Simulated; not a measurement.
## Ligand exchange: Sc(CH3)2(NH2) + C3H7N → Sc(CH3)(NH2)2 + C4H8

Species: Sc(CH3)2(NH2), singlet; C3H7N `C=CCN`, singlet; Sc(CH3)(NH2)2, singlet; C4H8 (1-butene) `C=CCC`, singlet. The partners trade CH3 for NH2: Sc–CH3 and C–NH2 bonds give way to Sc–NH2 and C–CH3.

Shapes, held fixed at every level: PBE0-D4/def2-TZVP. Flexible molecules stand in one conformer, not always the lowest. Programs: an electronic-structure code. Electronic energies: no zero-point or thermal term.

```
                level                    kind  ΔE (kJ/mol)  less CCSD(T)/def2-TZVPP
  B3LYP-D4/def2-TZVPP           global hybrid       -164.2                     +0.5
r2SCAN0-D4/def2-TZVPP           global hybrid       -162.6                     +2.1
   wB97X-V/def2-TZVPP  range-separated hybrid       -160.6                     +4.1
    B2PLYP/def2-TZVPP           double hybrid       -166.9                     -2.2
         MP2/def2-SVP     perturbation theory       -169.0                     -4.3
       MP2/def2-TZVPP     perturbation theory       -170.6                     -5.9
     CCSD(T)/def2-SVP   coupled cluster or CI       -164.4                     +0.3
   CCSD(T)/def2-TZVPP   coupled cluster or CI       -164.7                      0.0
```

The highest level, CCSD(T)/def2-TZVPP, gives ΔE = -164.7 kJ/mol; the levels span -170.6 to -160.6. The column of differences is taken from that level and isn't an error. No measured value is set beside it here. Correlated rows may include outer-core shells of Sc, which these sets cover unevenly.

Run times: 26 timed runs behind this (inputs of 11 to 12 atoms) took 2.7 s to 4.2 min of wall time each (median 6 s), on 2 to 4 threads of Arm Neoverse V1 or Arm Neoverse V2 (where recorded). Among them: B3LYP-D4/def2-TZVPP single point (4 runs), 3 to 6 s each; CCSD(T)/def2-TZVPP single point (4 runs), 61 s to 4.2 min each. The times give a sense of scale, and aren't a controlled comparison. Some hosts were shared, and the program was a development build.
